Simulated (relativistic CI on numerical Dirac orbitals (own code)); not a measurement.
## Inner-shell lines of Cf LXXXIV

Method of calculation: Dirac-Coulomb-Breit CI, orbitals from a KLI potential per configuration, model QED (radiative potential, 1s self-energy scaled to tabulated hydrogen-like ionisation energies), unscaled Slater integrals (own radial code, finite nucleus).

Configurations in the expansion (outside the closed core 2s2 2p6): 1s2 3s2 3p3, 1s 3s2 3p4, 1s 3s2 3p3 4p, 1s2 3s 3p4, 1s 3s 3p4 4p, 1s 3s 3p5. Levels of other configurations are missing.

The table holds the strongest lines. The upper levels have an inner-shell vacancy. Auger decay, open to those above the ionisation limit, is not computed, and radiative decays to configurations outside the model are missing too. Absolute energies can be off by a few tenths of a per cent, so close lines can change order. LS names give the leading component, which can be well under half, for lower levels too. Brackets number the levels in order of energy.

```csv
E (eV),Upper,Lower,A (s⁻¹),gA (s⁻¹)
129786.5,1s 3s2 3p4 4P_5/2 [14],1s2 3s2 3p3 2D°_5/2 [3],5.03e+15,3.02e+16
129802.0,1s 3s2 3p4 2S_1/2 [16],1s2 3s2 3p3 2P°_1/2 [4],1.10e+16,2.20e+16
129802.5,1s 3s2 3p4 4P_5/2 [14],1s2 3s2 3p3 4S°_3/2 [2],5.84e+15,3.50e+16
129809.3,1s 3s2 3p4 2P_3/2 [15],1s2 3s2 3p3 2D°_5/2 [3],8.94e+15,3.58e+16
131219.7,1s 3s2 3p4 4P_5/2 [14],1s2 3s2 3p3 2P°_3/2 [1],3.90e+15,2.34e+16
131230.8,1s 3s 3p5 2P°_3/2 [22],1s2 3s 3p4 2S_1/2 [6],6.77e+15,2.71e+16
131242.4,1s 3s2 3p4 2P_3/2 [15],1s2 3s2 3p3 2P°_3/2 [1],2.28e+16,9.12e+16
131248.7,1s 3s 3p5 4P°_5/2 [21],1s2 3s 3p4 4P_5/2 [5],1.09e+16,6.57e+16
131258.4,1s 3s2 3p4 2P_1/2 [19],1s2 3s2 3p3 2P°_1/2 [4],7.68e+15,1.54e+16
131259.6,1s 3s2 3p4 2S_1/2 [16],1s2 3s2 3p3 2P°_3/2 [1],1.14e+16,2.29e+16
131263.0,1s 3s 3p5 2P°_1/2 [23],1s2 3s 3p4 2S_1/2 [6],7.47e+15,1.49e+16
131274.6,1s 3s2 3p4 4P_3/2 [17],1s2 3s2 3p3 2D°_5/2 [3],8.98e+15,3.59e+16
131277.5,1s 3s2 3p4 2D_5/2 [18],1s2 3s2 3p3 2D°_5/2 [3],1.08e+16,6.49e+16
131288.3,1s 3s 3p5 2P°_3/2 [22],1s2 3s 3p4 4P_5/2 [5],1.76e+16,7.03e+16
131290.6,1s 3s2 3p4 4P_3/2 [17],1s2 3s2 3p3 4S°_3/2 [2],4.47e+15,1.79e+16
131293.1,1s 3s2 3p4 2D_3/2 [20],1s2 3s2 3p3 2P°_1/2 [4],5.75e+15,2.30e+16
131298.8,1s 3s2 3p4 2P_1/2 [19],1s2 3s2 3p3 4S°_3/2 [2],1.89e+16,3.79e+16
131317.4,1s 3s2 3p4 2D_3/2 [20],1s2 3s2 3p3 2D°_5/2 [3],9.27e+15,3.71e+16
131333.4,1s 3s2 3p4 2D_3/2 [20],1s2 3s2 3p3 4S°_3/2 [2],7.85e+15,3.14e+16
136021.6,1s 3s 3p4 4p 4D°_7/2 [51],1s2 3s 3p4 4P_5/2 [5],2.61e+15,2.08e+16
136024.4,1s 3s2 3p3 4p 2D_5/2 [29],1s2 3s2 3p3 2P°_3/2 [1],2.58e+15,1.55e+16
136070.7,1s 3s2 3p3 4p 2F_7/2 [42],1s2 3s2 3p3 2D°_5/2 [3],2.60e+15,2.08e+16
136611.6,1s 3s 3p4 4p 4D°_7/2 [82],1s2 3s 3p4 4P_5/2 [5],1.90e+15,1.52e+16
136624.1,1s 3s 3p4 4p 4S°_3/2 [83],1s2 3s 3p4 4P_5/2 [5],4.43e+15,1.77e+16
136630.0,1s 3s2 3p3 4p 4P_5/2 [36],1s2 3s2 3p3 2P°_3/2 [1],3.97e+15,2.38e+16
136631.6,1s 3s 3p4 4p 2P°_3/2 [90],1s2 3s 3p4 2S_1/2 [6],3.68e+15,1.47e+16
136636.5,1s 3s 3p4 4p 4P°_5/2 [84],1s2 3s 3p4 4P_5/2 [5],5.19e+15,3.12e+16
136638.0,1s 3s2 3p3 4p 2D_5/2 [37],1s2 3s2 3p3 2P°_3/2 [1],2.15e+15,1.29e+16
136649.3,1s 3s2 3p3 4p 2P_3/2 [38],1s2 3s2 3p3 2P°_3/2 [1],3.73e+15,1.49e+16
136657.6,1s 3s 3p4 4p 4D°_7/2 [85],1s2 3s 3p4 4P_5/2 [5],3.23e+15,2.59e+16
136663.3,1s 3s2 3p3 4p 4D_7/2 [65],1s2 3s2 3p3 2D°_5/2 [3],1.84e+15,1.47e+16
136686.1,1s 3s2 3p3 4p 2P_3/2 [68],1s2 3s2 3p3 4S°_3/2 [2],3.91e+15,1.57e+16
136688.0,1s 3s2 3p3 4p 4P_5/2 [69],1s2 3s2 3p3 4S°_3/2 [2],4.71e+15,2.83e+16
136692.0,1s 3s2 3p3 4p 2D_5/2 [70],1s2 3s2 3p3 2D°_5/2 [3],3.37e+15,2.02e+16
136709.8,1s 3s2 3p3 4p 2F_7/2 [77],1s2 3s2 3p3 2D°_5/2 [3],4.10e+15,3.28e+16
```

Cost: the calculation behind this needed 0.51 s on one thread (processor not recorded).
